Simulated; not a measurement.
Se(I)(SMe) (CH3ISSe), SMILES [Se](I)SC.

Coordinates come from a PBE0-D3(BJ)/def2-SVP optimisation. The structure was generated by enumeration, and PubChem lists no compound with its InChIKey, so it may never have been made. The def2 effective core potentials stand for the cores of I; spin–orbit coupling is left out. One conformer was computed; it need not be the lowest.

Two levels are set side by side: PBE/def2-SVPD and CAM-B3LYP/def2-SVPD. Energy differences of separate SCF runs at the same geometry; the states with an electron removed or added have multiplicity 2 and 2. Differences are taken from unrounded values.

| quantity | CAM-B3LYP |
|---|---|
| vertical ionisation energy (eV) | 8.78 |
| vertical electron affinity (eV) | 1.29 |
| vertical singlet–triplet gap (eV) | 1.97 |

**Question.** What does PBE give, and how far is it from CAM-B3LYP? (An estimate is asked for; the answer gives what the named calculation found.)

**Answer.** 
| quantity | PBE | PBE minus CAM-B3LYP |
|---|---|---|
| vertical ionisation energy (eV) | 8.32 | -0.46 |
| vertical electron affinity (eV) | 1.16 | -0.13 |
| vertical singlet–triplet gap (eV) | 1.82 | -0.15 |
